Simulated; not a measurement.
## Energy profile

The step: C₃H₁₀Si (C[SiH](C)C) + HF → C₃H₉FSi (C[Si](C)(C)F) + H₂; bonds formed: Si1–F7, H2–H6; bonds broken: Si1–H2, H6–F7 (atoms numbered as in the saddle structure below).

```
16
angstrom
Si 0.1444 0.1571 0.0226
H 1.8442 0.3519 0.3449
C 0.5592 -1.6802 0.1522
C -0.4185 0.4156 -1.7311
C -1.0156 0.5056 1.4338
H 1.5784 1.2492 0.2660
F 0.7109 2.0931 0.0716
H 1.2889 -1.9879 -0.6017
H 0.9599 -1.9397 1.1358
H -0.3510 -2.2699 -0.0040
H -0.9589 1.3560 -1.8412
H 0.4457 0.4489 -2.4003
H -1.0523 -0.4152 -2.0521
H -0.4551 0.5798 2.3696
H -1.7339 -0.3109 1.5441
H -1.5464 1.4467 1.2900
```

Electronic energies by CCSD(T) at an estimated basis limit (MP2 extrapolated from triple and quadruple zeta, plus CCSD(T) − MP2 in triple zeta), on PBE0-D4/def2-TZVP structures; C3H11FSi, singlet; no counterpoise correction. Program: an electronic-structure code. Basis: def2-TZVPP and def2-QZVPP. Cores are frozen in the correlated methods. Extrapolation: Hartree–Fock as exp(−7.88 √X), correlation as X^−2.97.

(1) Give the profile in eV, counted from the separated reactants. (To be estimated.)

The T1 diagnostic stays at or below 0.012.

## Answers

(1) By the calculation:
```
                                                                                                                                                    point      eV
    separated: C3H10Si (linked as [CH3][SiH]([CH3])[CH3]; Si1, H2, C3, C4, C5, H8, H9, H10, H11, H12, H13, H14, H15, H16; singlet) + HF (H6, F7; singlet)   0.000
                                                                                                                                          start structure  -0.142
                                                                                                                                                   saddle   1.355
                                                                                                                                            end structure  -1.397
separated: C3H9FSi (linked as [CH3][Si]([CH3])([CH3])[F]; Si1, C3, C4, C5, F7, H8, H9, H10, H11, H12, H13, H14, H15, H16; singlet) + H2 (H2, H6; singlet)  -1.369
```

For scale, one of the runs: CCSD(T)/def2-TZVPP, 320 basis functions, launched by `dft run in.yaml --threads 8 --pin off --events-out ev --progress --plain --max-ram 19148MiB`. Time: 5.1 min of wall clock on 8 CPU threads of an Arm Neoverse V1; the host was shared. Peak host memory: 13 GiB.
